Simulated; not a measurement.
No XXXI, 72 electrons, occupied as [Xe] 4f14 5d4 (the NIST ground configuration).

All-electron calculation, Dirac Kohn-Sham, PBE, spin-unpolarised, spherical densities, finite nucleus; open shells fill j = l - 1/2 first; Fermi nuclear charge, rms radius 5.9 fm (estimated from 0.836 A^(1/3) + 0.57 fm). Program: a radial shooting solver on a logarithmic mesh with Libxc functionals.

Energy parts (hartree):
total: -36383.0320
kinetic: 47636.1644
electron-nucleus: -94411.8043
Hartree: 10939.3395
exchange-correlation: -546.7315

Orbitals (lengths in bohr, moments of r in powers of bohr):
\begin{tabular}{lrrr}
orbital & occ. & eigenvalue (hartree) & <r^2> \\ \hline
1s1/2 & 2 & -5525.109 & 0.0001930 \\
2s1/2 & 2 & -1100.809 & 0.002789 \\
2p1/2 & 2 & -1068.252 & 0.001866 \\
2p3/2 & 4 & -829.8903 & 0.003019 \\
3s1/2 & 2 & -310.1511 & 0.01813 \\
3p1/2 & 2 & -294.8480 & 0.01606 \\
3p3/2 & 4 & -238.3559 & 0.02204 \\
3d3/2 & 4 & -214.3609 & 0.01631 \\
3d5/2 & 6 & -203.6729 & 0.01786 \\
4s1/2 & 2 & -105.9302 & 0.08171 \\
4p1/2 & 2 & -98.72599 & 0.08018 \\
4p3/2 & 4 & -83.04921 & 0.1047 \\
4d3/2 & 4 & -71.71712 & 0.1008 \\
4d5/2 & 6 & -68.94191 & 0.1080 \\
4f5/2 & 6 & -54.07863 & 0.09482 \\
4f7/2 & 8 & -53.28462 & 0.09798 \\
5s1/2 & 2 & -46.48268 & 0.3047 \\
5p1/2 & 2 & -43.33093 & 0.3163 \\
5p3/2 & 4 & -38.53689 & 0.3928 \\
5d3/2 & 4 & -33.69892 & 0.4256 \\
5d5/2 & 0 & -32.86968 & 0.4478 \\
\end{tabular}

The highest occupied level is 5d3/2 at -916.99 eV. Summed over all electrons, <r^2> = 8.012 bohr^2, which gives a Langevin (diamagnetic) susceptibility term of -6.35 x 10^-6 cm^3/mol. The density falls to 0.001 e/bohr^3 at r = 1.43 bohr. The electron density at the nucleus is 1.449e+07 e/bohr^3.

Cost: the calculation behind this took 0.16 s of wall time on one thread (processor not recorded).
